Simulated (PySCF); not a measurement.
An unknown shows these calculated signals:

¹H NMR (500 MHz, computed): δ 6.41 (m, 1H), 5.39 (br s, 1H), 5.17 (br s, 1H), 4.73 (s, 3H), 4.20 (m, 1H), 4.04 (m, 1H), 3.43 (q, 1H), 1.86 (s, 3H), 1.26 (d, 3H).

¹³C{¹H} NMR (computed): δ 156.9 (C), 144.2 (CH), 118.5 (CH2), 90.4 (CH2), 63.4 (CH), 25.3 (CH3), 22.1 (CH3).

[PySCF 2.14.0 with density-fitted response routines: shielding tensors at PBE0/pcSseg-1 (GIAO); GFN2-xTB geometry; one computed conformer; fast rotation and ring inversion assumed for equivalent nuclei; relativity neglected; isolated molecule]

Shifts are taken against calculated references (same method and geometry level): ¹H and ¹³C vs TMS.

Which of these does the molecule contain: a nitrile, a Si–H bond, a non-aromatic C=C double bond, a methoxy group, a vinyl group CH=CH2, an S-methyl group?

Results:


- A nitrile: no.
- A Si–H bond: yes (δH 4.73 (s)).
- A non-aromatic C=C double bond: yes.
- A methoxy group: no.
- A vinyl group CH=CH2: yes (δC 90.4, 144.2; δH 4.04 (m), 4.20 (m), 6.41 (m)).
- An S-methyl group: no.

The data belong to SMILES C[C@@H](N(C=C)[SiH3])C(=C)C, C7H15NSi; they needn't prove each group on their own.

Carbon signals by region: 3 in the sp2 and nitrile region (100–160 ppm), 2 at 50–100 ppm, 2 below 50 ppm.

Shifts are as computed. Against solution values, carbons near 30 ppm lie about +3 ppm off and those near 130 ppm about +5 ppm. Of 1211 compounds with measured shifts, 218 miss one by over three times the rms of a fit or turn the order of signals round; such compounds aren't used in these exercises. Multiplicities follow the n + 1 count of equivalent neighbours, as no J values were calculated; m marks all less simple cases, F and P coupling included.

The PBE0/pcSseg-1 NMR shielding run behind this (24 atoms in its input) needed 97 s on one thread of Arm Neoverse V1, with a peak memory of 1.1 GiB. The host was shared with other jobs, which can slow a run.
